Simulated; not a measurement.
Species: Ds I. Configuration: [Rn] 5f14 6d9 7s1 (a chosen configuration; the ground configuration is not known). All-electron calculation, Dirac Kohn-Sham, XLYP, spin-unpolarised, spherical densities, finite nucleus; open shells are shared between the two j in proportion to 2j + 1; Fermi nuclear charge, rms radius 6.05 fm (estimated from 0.836 A^(1/3) + 0.57 fm). Program: a radial shooting solver on a logarithmic mesh with Libxc functionals.

Normalised radial functions P(r) = r R(r) (large component), r in bohr:

| r | 7s1/2 |
|---|---|
| 0.001981 | 0.0581 |
| 0.003227 | 0.0618 |
| 0.005257 | 0.0530 |
| 0.008564 | 0.0220 |
| 0.01395 | -0.0334 |
| 0.02273 | -0.0841 |
| 0.03702 | -0.0550 |
| 0.06031 | 0.0779 |
| 0.09825 | 0.0898 |
| 0.1601 | -0.1401 |
| 0.2607 | 0.0006 |
| 0.4248 | 0.2029 |
| 0.692 | -0.2891 |
| 1.127 | -0.0449 |
| 1.836 | 0.6355 |
| 2.992 | 0.5840 |
| 4.873 | 0.2028 |
| 7.939 | 0.0239 |
| 12.93 | 0.0006 |

7s1/2: eigenvalue -7.977 eV, 6 radial nodes at r = 0.0106, 0.0464, 0.121, 0.261, 0.531, 1.16 bohr, <r> = 2.67 bohr, 90 % of the charge inside 3.97 bohr.

The run behind this took 0.32 s (wall time) on one thread (processor not recorded).
